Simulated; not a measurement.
## Reading a saddle point

A first-order saddle point of CH9AlAsN, singlet, PBE0-D4/def2-TZVP, with one imaginary mode of 1056i cm⁻¹:

```xyz
13
angstrom
Al -0.3472 0.4225 1.4318
N 0.6209 -0.6973 0.2559
C -0.0345 -1.7650 -0.4861
H -1.8745 0.0260 1.6045
H 0.5796 1.0620 2.5514
H 0.6385 0.5506 -0.6937
As -0.1473 2.0298 -0.6097
H 1.5478 -0.9749 0.5552
H -0.9448 -1.3761 -0.9537
H -0.3353 -2.6100 0.1431
H 0.6046 -2.1480 -1.2872
H 0.7953 3.1886 -0.7704
H -1.1026 2.2920 -1.7411
```

Program: an electronic-structure code. Basis: def2-TZVPP and def2-QZVPP. Cores are frozen in the correlated methods. Filled d shells of the heavier atoms are correlated. The def2 sets are not built for correlating such inner shells, so the correlated values are less sure here. Extrapolation: Hartree–Fock as exp(−7.88 √X), correlation as X^−2.97.

Problem. Which contacts change along the imaginary mode, and what lies on either side? (Judge from chemistry; the calculation decides.)

Solution. The calculation gives: The step is CH₆AlN ([CH3][NH][AlH2]) + AsH₃ → AlAsH₄ ([AlH2][AsH2]) + CH₅N ([CH3][NH2]) (still joined by a long Al–N bond), with the molecules in contact on both sides. Shortening one way: Al1–As7, N2–H6; lengthening the same way: Al1–N2, H6–As7.
| pair | one side (Å) | saddle (Å) | other side (Å) |
| --- | --- | --- | --- |
| Al1–As7 | 2.75 | 2.61 | 2.47 |
| N2–H6 | 3.86 | 1.57 | 1.02 |
| Al1–N2 | 1.79 | 1.89 | 2.05 |
| H6–As7 | 1.51 | 1.68 | 3.47 |

Problem. Which side is lower, and how far does the saddle lie above each? (Judge from chemistry; the value comes from the calculation.)

Solution. Computed: The side with Al1–As7, N2–H6 short is lower by 77.0 kJ/mol; the saddle lies 166.5 kJ/mol above it and 89.5 kJ/mol above the other (CCSD(T) at an estimated basis limit (MP2 extrapolated from triple and quadruple zeta, plus CCSD(T) − MP2 in triple zeta); electronic energies).

T1 diagnostic: at most 0.012.

Labels in which every atom is bracketed show which atoms are joined, not bond orders.

For scale, one of the runs: CCSD(T)/def2-TZVPP, 278 basis functions, launched by `dft run in.yaml --threads 8 --pin off --events-out ev --progress --plain --max-ram 19148MiB`. Time: 2.3 min of wall clock on 8 CPU threads of a Oxide Virtual Turin-like; the host was shared. Peak host memory: 7.7 GiB.
